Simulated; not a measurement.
Results of a calculation; reference values are marked as such.
Fm28+, 72 electrons, occupied as [Xe] 4f14 5d4. Code: a radial shooting solver on a logarithmic mesh with Libxc functionals. Model: scalar-relativistic Kohn-Sham, PBEsol, spin-polarised, spherical densities, finite nucleus; open shells are filled with parallel spins first (spin-orbit coupling, left out, can overturn this in heavy ions); Fermi nuclear charge, rms radius 5.89 fm (estimated from 0.836 A^(1/3) + 0.57 fm).

Unscreened Slater integrals over Kohn-Sham orbitals (eV). They are taken over the spin-up orbitals.

\begin{tabular}{lr}
integral & value \\ \hline
F0(5d,5d) & 37.496 \\
F2(5d,5d) & 19.915 \\
F4(5d,5d) & 13.805 \\
F0(5d,5p) & 38.943 \\
F2(5d,5p) & 20.638 \\
G1(5d,5p) & 26.007 \\
G3(5d,5p) & 16.612 \\
F0(5d,5s) & 40.489 \\
G2(5d,5s) & 18.736 \\
F0(5d,4f) & 46.703 \\
F2(5d,4f) & 14.176 \\
F4(5d,4f) & 7.2049 \\
G1(5d,4f) & 4.0353 \\
G3(5d,4f) & 4.3666 \\
G5(5d,4f) & 3.7089 \\
F0(5p,5p) & 40.659 \\
F2(5p,5p) & 21.918 \\
F0(5p,5s) & 42.518 \\
G1(5p,5s) & 27.934 \\
F0(5p,4f) & 49.711 \\
F2(5p,4f) & 16.252 \\
G2(5p,4f) & 4.8564 \\
G4(5p,4f) & 4.5831 \\
F0(5s,5s) & 44.821 \\
F0(5s,4f) & 53.737 \\
G3(5s,4f) & 6.2235 \\
F0(4f,4f) & 82.383 \\
F2(4f,4f) & 43.112 \\
F4(4f,4f) & 27.995 \\
F6(4f,4f) & 20.436 \\
\end{tabular}

Derived for the open shells (J is the average intra-shell exchange parameter used in DFT+U). 5d: Racah B = F2/49 - 5 F4/441 = 0.2499 eV, C = 35 F4/441 = 1.096 eV, C/B = 4.38, F4/F2 = 0.693, J = (F2 + F4)/14 = 2.409 eV.

Run time: the run behind this took 0.27 s of wall time on one thread (processor not recorded).
